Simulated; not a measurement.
Reactions of methanol (`CO`).

Gas-phase electronic energies from the program, PBE0-D4/def2-TZVP geometries. CCSD(T)/CBS is the MP2 limit (def2-TZVPP, def2-QZVPP) plus CCSD(T) − MP2 in def2-TZVPP, frozen cores. Small cases extrapolate CCSD(T) itself. Functionals use def2-TZVPP. B3LYP here is the variant with VWN-RPA as its local correlation; programs differ in this. No spin–orbit coupling; open shells (•) take unrestricted orbitals. Spin–orbit coupling would lower the free atoms: a little for C, O. def2 core potentials past Kr. For I outer-core shells are correlated without core-valence functions, so the limit isn't a true one: a few kJ/mol of doubt a bond, and 10 to 20 or more in all where bonds break to atoms. One conformer a species, not always the lowest.

| reaction | CCSD(T)/CBS(def2) (kcal/mol) |
| --- | --- |
| CH₃OH → `[CH3]`• + `[OH]`• | 98.3 |
| CH₃OH + `F[C](F)F`• → `[CH2]O`• + trifluoromethane | ? |
| CH₃OH + `CCI` → `CC(C)I` + H₂O | -16.8 |
| CH₃OH → `[CH2]` (triplet) + H₂O | ? |
| CH₃OH + H• → `C[O]`• + H₂ | 4.1 |
| CH₃OH → H• + `C[O]`• | 114.2 |
| CH₃OH + `O[SiH2]N[SiH3]` → `CN([SiH3])[SiH2]O` + H₂O | -4.2 |
| CH₃OH → C• + 4 H• + O• | 512.9 |
| CH₃OH + `[SiH3]`• → `C[O]`• + SiH₄ | 16.9 |
| CH₃OH → `[CH2]O`• + H• | ? |

Problem. Fill in the missing values. (Estimate.)

Solution. The calculation gave: CH₃OH + `F[C](F)F`• → `[CH2]O`• + trifluoromethane: -10.4 kcal/mol; CH₃OH → `[CH2]` (triplet) + H₂O: +89.3 kcal/mol; CH₃OH → `[CH2]O`• + H•: +104.0 kcal/mol.

Largest T1 diagnostic: 0.019, for `C[O]`•.

Extrapolated directly: CH₃OH → `[CH3]`• + `[OH]`•; CH₃OH → `[CH2]` (triplet) + H₂O; CH₃OH → C• + 4 H• + O•.

Wall-clock times of runs on species here (2 to 14 atoms): PBE0-D4/def2-TZVPP single point (16 runs), 0.05 to 10 s each on 2 to 4 threads, plus one NVIDIA H100 GPU for one of the runs; PBE0-D4/def2-TZVP vibrational analysis (14 runs), 0.15 s to 2 min each on 2 to 4 threads. They ran on AMD EPYC 7R13 or Arm Neoverse V2 (where recorded). Some hosts and some GPUs were shared, so the times are rough. The program was a development build.
